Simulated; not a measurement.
## A geometry optimisation of CH2Cl2Sn2 with BLYP-D3(BJ)/def2-SVP

The starting geometry of this gas-phase singlet was optimised with GFN2-xTB.

```yaml
atoms:
  - { symbol: C, position_ang: [-1.0653, 1.4273, -2.3306] }
  - { symbol: Cl, position_ang: [-1.0490, -0.1128, 0.4510] }
  - { symbol: Cl, position_ang: [1.9450, 1.9600, -0.6682] }
  - { symbol: Sn, position_ang: [-1.7582, 2.1064, -0.3468] }
  - { symbol: Sn, position_ang: [0.7763, 0.1319, -1.6336] }
  - { symbol: H, position_ang: [-1.7729, 0.7293, -2.7967] }
  - { symbol: H, position_ang: [-0.8683, 2.2147, -3.0648] }
```

Q: Predict what it relaxes into with BLYP-D3(BJ)/def2-SVP.

A: A new bond forms, giving a structure with Cl2 bridging Sn5 and Sn4, Cl3 bridging Sn5 and Sn4, given below by its coordinates. Distances that change by over a tenth: Cl2–Sn4 (2.46 → 2.72 Å), Cl3–Sn5 (2.37 → 2.72 Å). Contacts that close: Cl3–Sn4 (3.72 → 2.72 Å).

The energy falls by 0.60 eV over 9 steps:

```csv
step,E − E(last) (eV)
1,0.597
2,0.393
3,0.217
4,0.084
5,0.011
6,0.010
7,0.000
8,0.000
9,0.000
```

Final geometry (Å):

```csv
atom,x (Å),y (Å),z (Å)
C,-1.0133,1.3539,-2.3646
Cl,-0.9946,-0.3151,0.3864
Cl,1.4435,2.2575,-0.4935
Sn,-1.2686,2.2903,-0.3341
Sn,0.6591,-0.0207,-1.7491
H,-1.9180,0.8032,-2.6978
H,-0.7006,2.0876,-3.1370
```

The end wasn't checked by frequencies. Atoms past krypton carry core potentials, without spin–orbit terms. Run with an electronic-structure code, 18 s on 2 threads of Intel(R) Xeon(R) Platinum 8488C (Sapphire Rapids), on a shared host.
